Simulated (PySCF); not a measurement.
Compound: C₇H₈FN.
Atom-mapped SMILES: `[NH2:1][CH2:2][c:3]1[cH:4][cH:5][cH:6][c:7]([F:8])[cH:9]1` (hydrogens: H10, H11 on N1; H12, H13 on C2; H14 on C4; H15 on C5; H16 on C6; H17 on C9)

The same species was optimised twice, with GFN2-xTB and with PBE0-D3(BJ)/def2-SVP (PySCF), and the same property calculations (PySCF, gas phase) were run on both structures.

```csv
coordinate,GFN2-xTB,PBE0-D3(BJ)/def2-SVP,change
C7–F8 (Å),1.351,1.333,-0.018
C4–C5 (Å),1.384,1.394,+0.010
C3–C4 (Å),1.391,1.400,+0.009
C3–C9 (Å),1.389,1.399,+0.010
C5–C6 (Å),1.384,1.393,+0.009
C7–C9 (Å),1.382,1.389,+0.007
C6–C7 (Å),1.383,1.389,+0.006
N1–C2 (Å),1.458,1.453,-0.005
C2–C3 (Å),1.510,1.512,+0.002
N1–C2–C3 (°),113.0,115.0,+2.0
C3–C9–C7 (°),119.2,119.7,+0.5
C6–C7–C9 (°),122.2,121.9,-0.3
C4–C3–C9 (°),119.0,118.8,-0.2
F8–C7–C9 (°),118.8,119.0,+0.2
C2–C3–C9 (°),120.2,120.3,+0.1
C3–C4–C5 (°),120.9,120.7,-0.2
C4–C5–C6 (°),120.4,120.5,+0.1
N1–C2–C3–C4 (°),-88,-89,-1
```

Rotational constants: A = 2980, B = 1147, C = 885.8 MHz (GFN2-xTB) against A = 2971, B = 1132, C = 874.3 MHz (PBE0-D3(BJ)/def2-SVP). Point groups within 0.08 Å: C1 and C1.

On the GFN2-xTB structure: HOMO (eV) -6.82 [PBE0/pcSseg-1]; LUMO (eV) -0.56 [PBE0/pcSseg-1]; dipole (D) 1.41 [PBE0/pcSseg-1]; GIAO shielding of N1 (ppm) 206.1 [PBE0/pcSseg-1]; GIAO shielding of C2 (ppm) 132.8 [PBE0/pcSseg-1]; GIAO shielding of C3 (ppm) 30.7 [PBE0/pcSseg-1]; GIAO shielding of C4 (ppm) 59.5 [PBE0/pcSseg-1]; GIAO shielding of C5 (ppm) 50.2 [PBE0/pcSseg-1]; GIAO shielding of C6 (ppm) 67.8 [PBE0/pcSseg-1]; GIAO shielding of C7 (ppm) 13.2 [PBE0/pcSseg-1]; GIAO shielding of F8 (ppm) 284.9 [PBE0/pcSseg-1].

What do these properties become on the PBE0-D3(BJ)/def2-SVP structure?

```json
{"property": "HOMO (eV)", "level": "PBE0/pcSseg-1", "on GFN2-xTB": "-6.82", "on PBE0-D3(BJ)/def2-SVP": "-6.90", "change": "-0.08"}
{"property": "LUMO (eV)", "level": "PBE0/pcSseg-1", "on GFN2-xTB": "-0.56", "on PBE0-D3(BJ)/def2-SVP": "-0.61", "change": "-0.05"}
{"property": "dipole (D)", "level": "PBE0/pcSseg-1", "on GFN2-xTB": "1.41", "on PBE0-D3(BJ)/def2-SVP": "1.35", "change": "-0.06"}
{"property": "energy, GFN2-xTB geometry as zero (kcal/mol)", "level": "PBE0/pcSseg-1", "on GFN2-xTB": "0.0", "on PBE0-D3(BJ)/def2-SVP": "-0.3", "change": "-0.3"}
{"property": "GIAO shielding of N1 (ppm)", "level": "PBE0/pcSseg-1", "on GFN2-xTB": "206.1", "on PBE0-D3(BJ)/def2-SVP": "208.0", "change": "+1.9"}
{"property": "GIAO shielding of C2 (ppm)", "level": "PBE0/pcSseg-1", "on GFN2-xTB": "132.8", "on PBE0-D3(BJ)/def2-SVP": "132.5", "change": "-0.3"}
{"property": "GIAO shielding of C3 (ppm)", "level": "PBE0/pcSseg-1", "on GFN2-xTB": "30.7", "on PBE0-D3(BJ)/def2-SVP": "29.2", "change": "-1.5"}
{"property": "GIAO shielding of C4 (ppm)", "level": "PBE0/pcSseg-1", "on GFN2-xTB": "59.5", "on PBE0-D3(BJ)/def2-SVP": "56.7", "change": "-2.8"}
{"property": "GIAO shielding of C5 (ppm)", "level": "PBE0/pcSseg-1", "on GFN2-xTB": "50.2", "on PBE0-D3(BJ)/def2-SVP": "48.0", "change": "-2.2"}
{"property": "GIAO shielding of C6 (ppm)", "level": "PBE0/pcSseg-1", "on GFN2-xTB": "67.8", "on PBE0-D3(BJ)/def2-SVP": "65.5", "change": "-2.3"}
{"property": "GIAO shielding of C7 (ppm)", "level": "PBE0/pcSseg-1", "on GFN2-xTB": "13.2", "on PBE0-D3(BJ)/def2-SVP": "13.4", "change": "+0.2"}
{"property": "GIAO shielding of F8 (ppm)", "level": "PBE0/pcSseg-1", "on GFN2-xTB": "284.9", "on PBE0-D3(BJ)/def2-SVP": "287.0", "change": "+2.1"}
```

The heavy atoms differ by 0.020 Å rms after alignment. Among bonds between heavy atoms C7–F8 changes most (-0.018 Å). Changes are differences of the printed values. Neither structure is proved a minimum here.

Conformer computed: `[NH2:1][CH2:2][c:3]1[cH:4][cH:5][cH:6][c:7]([F:8])[cH:9]1`: N1–C2–C3–C4 -89°, H–N1–C2–C3 -58°, H–N1–C2–C3 58°.

Wall time of the runs with 17 atoms in the input: PBE0/pcSseg-1 NMR shielding (2 runs), 28 to 45 s each; PBE0-D3(BJ)/def2-SVP geometry optimisation, 2.2 min. They ran on one thread (processor not recorded). This isn't a like-for-like benchmark.
